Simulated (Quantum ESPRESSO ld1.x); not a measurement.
The fermium ion Fm3+, configuration [Rn] 5f9.5 6d1 7p0.5 (fractional occupations, a model configuration). All-electron calculation, scalar-relativistic Kohn-Sham, BLYP, spin-unpolarised, spherical densities, point nucleus. Program: ld1.x of Quantum ESPRESSO 7.5.

Normalised radial functions P(r) = r R(r), r in bohr:

r	7p
0.001526	0.0026
0.002101	0.0043
0.002871	0.0069
0.003953	0.0112
0.005444	0.0177
0.007438	0.0271
0.01024	0.0403
0.01411	0.0564
0.01927	0.0715
0.02654	0.0778
0.03655	0.0616
0.04993	0.0132
0.06876	-0.0598
0.09469	-0.1060
0.1294	-0.0589
0.1781	0.0765
0.2453	0.1454
0.3352	0.0102
0.4615	-0.1914
0.6356	-0.1331
0.8753	0.1787
1.196	0.3421
1.647	0.1080
2.268	-0.3559
3.098	-0.6318
4.267	-0.5137
5.876	-0.2108
8.027	-0.0404
11.05	-0.0027

7p: eigenvalue -19.288 eV, 5 radial nodes at r = 0.0531, 0.150, 0.340, 0.737, 1.78 bohr, <r> = 3.55 bohr, 90 % of the charge inside 5.01 bohr.

Time and hardware: the calculation behind this needed 1.7 s of wall time on one thread (processor not recorded).
